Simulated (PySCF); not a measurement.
Cartesian coordinates in Å; atom numbers follow the order of the lines, from 1:
```xyz
24

Al    0.8008   -1.5481   -0.7897
C     0.8772   -1.6511   -2.7504
C     1.4928   -2.8984    0.4595
As    1.4917    0.7767    0.0139
Al   -0.8197    1.5484    0.7838
C    -1.5056    2.8963   -0.4710
C    -0.8921    1.6579    2.7442
As   -1.5075   -0.7806   -0.0110
H     0.3425   -2.5403   -3.1244
H     1.9214   -1.7266   -3.0987
H     0.4327   -0.7699   -3.2413
H     2.5776   -3.0456    0.3229
H     1.3302   -2.6226    1.5144
H     1.0063   -3.8750    0.2973
H     2.5644    0.7845    1.0732
H     2.1595    1.6595   -1.0094
H    -2.5894    3.0528   -0.3380
H    -1.0128    3.8703   -0.3099
H    -1.3413    2.6180   -1.5249
H    -0.4475    0.7777    3.2368
H    -1.9351    1.7365    3.0954
H    -0.3547    2.5475    3.1134
H    -2.5955   -0.8069   -1.0542
H    -2.1536   -1.6614    1.0282
```

Geometry: PBE0-D3(BJ)/def2-SVP; GIAO shifts from PySCF 2.14, gas phase, non-relativistic, averaged over equivalent atoms.

At PBE/pcSseg-1 (pcSseg-2 on Al) (316 basis functions):
| atoms | δ (ppm) |
| --- | --- |
| Al1/Al5 | 190.7 |
| C2/C3/C6/C7 | -7.8 |
| As4/As8 | 99.1 |
| H15/H16/H23/H24 | 2.78 |
| H9/H10/H11/H12/H13/H14/H17/H18/H19/H20/H21/H22 | -0.26 |

Chemical shifts δ = σref − σ; ²⁷Al (560.82 ppm) vs [Al(H2O)6]3+; ¹³C (180.03 ppm) and ¹H (31.20 ppm) vs TMS; ⁷⁵As (1871.14 ppm) vs AsH3, all at this level.

**Question.** What do these become at B3LYP/pcSseg-1 (pcSseg-2 on Al)?

**Answer.** 
```tsv
atoms	δ at B3LYP/pcSseg-1 (pcSseg-2 on Al)	change
Al1/Al5	196.7	+6.0
C2/C3/C6/C7	-8.2	-0.4
As4/As8	92.1	-7.0
H15/H16/H23/H24	2.64	-0.14
H9/H10/H11/H12/H13/H14/H17/H18/H19/H20/H21/H22	-0.32	-0.06
```

Scale: ²⁷Al (σref 571.15) vs [Al(H2O)6]3+; ¹³C (σref 179.24) and ¹H (σref 31.38) vs TMS; ⁷⁵As (σref 1863.78) against AsH3 (reference shieldings calculated alike).

The largest change is at As4/As8 (arsenic bonded to 2 Al, 2 H). Cost: 316 basis functions.

Relativistic effects, spin–orbit coupling among them, are left out; they matter for As and for the light atoms bonded to it.

Wall times with 24 atoms in the input: B3LYP/pcSseg-1 Al:pcSseg-2 NMR shielding, 30 s; PBE/pcSseg-1 Al:pcSseg-2 NMR shielding, 36 s. They ran on 2 threads of AMD EPYC 9R45. This isn't a like-for-like benchmark. The hosts were shared with other jobs, which can slow a run.
